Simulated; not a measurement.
Consider the cleavage of the B–Si bond: `OB[SiH]1C[SiH2]1` + HCl → `OBCl` + `C1[SiH2][SiH2]1`.

Computed with an electronic-structure code on PBE0-D4/def2-TZVP structures; ΔE is electronic, products minus reactants. CCSD(T)/CBS is the MP2 limit (def2-TZVPP, def2-QZVPP) plus CCSD(T) − MP2 in def2-TZVPP, frozen cores. This one scheme is used for every species. DFT in def2-TZVPP. B3LYP here is the variant with VWN-RPA as its local correlation; programs differ in this. One conformer a species, not always the lowest.

| level | ΔE (kJ/mol) | difference from CCSD(T)/CBS |
| --- | --- | --- |
| r2SCAN-D4 | -104.5 | -1.3 |
| PBE0-D4 | -99.9 | 3.3 |
| ωB97X-V | -106.8 | -3.6 |
| ωB97M-V | -109.0 | -5.8 |
| B2PLYP | -109.0 | -5.8 |
| PBE | -98.2 | 5.0 |
| r2SCAN | -105.8 | -2.6 |
| PBE0 | -103.1 | 0.1 |
| B3LYP | -108.4 | -5.2 |
| CCSD/def2-TZVPP | -105.2 | -2.0 |
| CCSD(T)/def2-TZVPP | -102.7 | 0.5 |
| HF/def2-QZVPP | -124.0 | -20.8 |
| MP2/def2-QZVPP | -109.0 | -5.8 |
| SCS-MP2/def2-QZVPP | -110.0 | -6.8 |
| MP2/CBS(def2) | -109.2 | -6.0 |
| CCSD/CBS(def2) | -105.6 | -2.4 |
| CCSD(T)/CBS | -103.2 | 0 |

Largest T1 diagnostic among the species: 0.015.

In def2-TZVPP, CCSD(T) changes the Hartree–Fock value by +21.4 kJ/mol (the triples alone add +2.5 kJ/mol) and MP2 changes it by +15.3 kJ/mol. From PBE to PBE0 (25 % exact exchange), in def2-TZVPP and without D4, ΔE moves by −4.9 kJ/mol. The D4 term adds +5.0 kJ/mol with B3LYP and +3.2 kJ/mol with PBE0; it sums over pairs of atoms, weighted by their polarisabilities, and B3LYP, whose exchange is more repulsive, gets the larger term.

CCSD(T)/CBS has its own doubt, a few kJ/mol and more with outer-core shells, so smaller differences from it don't rank the levels.

Wall-clock times of runs on species here (2 to 12 atoms): PBE0-D4/def2-TZVPP single point (4 runs), 0.2 to 3 s each on 2 to 4 threads; wB97X-V/def2-TZVPP single point (4 runs), 0.6 to 6.5 s each on 2 to 4 threads; MP2/def2-QZVPP single point (2 runs), 15 to 18 s each on 2 to 4 threads; CCSD(T)/def2-QZVPP single point (2 runs), 0.95 s to 4.8 min each on 2 threads. They ran on AMD EPYC 7B13 or Intel Xeon 6975P-C (where recorded). Some hosts were shared, and the program was a development build.
